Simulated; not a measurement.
`[CH3][GeH]([F])[N]=C=O` + `C#[C][GeH2][Cl]` → `O=C=[N][GeH]([F])[Cl]` + `C#[C][GeH2][CH3]`  (redistribution)

Calculated with an electronic-structure code (gas phase, PBE0-D4/def2-TZVP geometries, no zero-point term in ΔE). CBS: MP2 limit from def2 TZ/QZ plus the TZ coupled-cluster correction, frozen cores. Functionals use def2-TZVPP. For Ge outer-core shells are correlated without core-valence functions, which leaves a few kJ/mol of doubt a bond. Scalar relativity is left out up to krypton. One conformer a species, not always the lowest.

`[CH3][GeH]([F])[N]=C=O`:

```xyz
10

C     1.061   -0.654   -1.195
Ge    0.395   -0.107    0.522
F     1.138    1.408    0.940
N    -1.390    0.243    0.367
C    -2.248    0.903    0.887
O    -3.130    1.514    1.338
H     0.557   -1.567   -1.515
H     0.866    0.135   -1.921
H     2.135   -0.837   -1.141
H     0.616   -1.038    1.718
```

`C#[C][GeH2][Cl]`:

```xyz
7

C    -0.070    0.259   -2.020
C     0.023    0.116   -0.828
Ge    0.194   -0.103    1.043
Cl   -1.748   -0.587    1.831
H    -0.158    0.385   -3.075
H     1.121   -1.278    1.357
H     0.637    1.208    1.692
```

`O=C=[N][GeH]([F])[Cl]`:

Cartesian coordinates in Å:
```
O 1.832 2.274 0.008
C 1.253 1.308 0.281
N 0.695 0.301 0.640
Ge -0.611 -0.786 0.033
F 0.108 -1.817 -1.141
Cl -2.093 0.345 -0.982
H -1.185 -1.626 1.160
```

`C#[C][GeH2][CH3]`:

```xyz
10

C    -1.291    2.276   -0.492
C    -0.451    1.419   -0.383
Ge    0.855    0.043   -0.200
C     0.001   -1.550    0.525
H    -2.032    3.037   -0.589
H     1.452   -0.225   -1.591
H     1.956    0.564    0.738
H     0.734   -2.350    0.638
H    -0.789   -1.886   -0.146
H    -0.435   -1.328    1.499
```

```csv
species,PBE0-D4 energy (Eh)
`[CH3][GeH]([F])[N]=C=O`,-2385.06767
`C#[C][GeH2][Cl]`,-2614.72368
`O=C=[N][GeH]([F])[Cl]`,-2805.28667
`C#[C][GeH2][CH3]`,-2194.50144
```

**Question.** Work out ΔE.

**Answer.** ΔE = (-2805.28667) + (-2194.50144) − (-2385.06767) − (-2614.72368) = 0.00324 Eh = +0.09 eV. CCSD(T)/CBS gives +0.10 eV.

Largest T1 diagnostic among the species: 0.014.

Leaving LDA and LC-ωPBE aside and taking each functional with its dispersion term where it has one, the values, not all of them listed here, spread over 0.05 eV, from revPBE-D4 to BHLYP-D4. At CCSD(T), def2-SVP lies −0.04 eV from the extrapolated value and def2-TZVPP −0.02 eV. In def2-TZVPP, CCSD(T) changes the Hartree–Fock value by −0.05 eV (the triples alone add −0.01 eV) and MP2 changes it by −0.05 eV.

Wall-clock times of runs on species here (7 to 10 atoms): revPBE-D4/def2-TZVPP single point (4 runs), 0.9 to 2.9 s each; PBE-D4/def2-TZVPP single point (4 runs), 1.1 to 4.5 s each; PBE0-D4/def2-TZVPP single point (4 runs), 1.4 to 6 s each; CCSD(T)/def2-SVP single point (4 runs), 2 to 15 s each; PBE0-D4/def2-TZVP relaxation (4 runs), 9 s to 2.7 min each; CCSD(T)/def2-TZVPP single point (4 runs), 28 s to 6.2 min each. They ran on 2 to 4 threads of Arm Neoverse V1 or Arm Neoverse V2 (where recorded). Some hosts were shared, so the times are rough. The program was a development build.
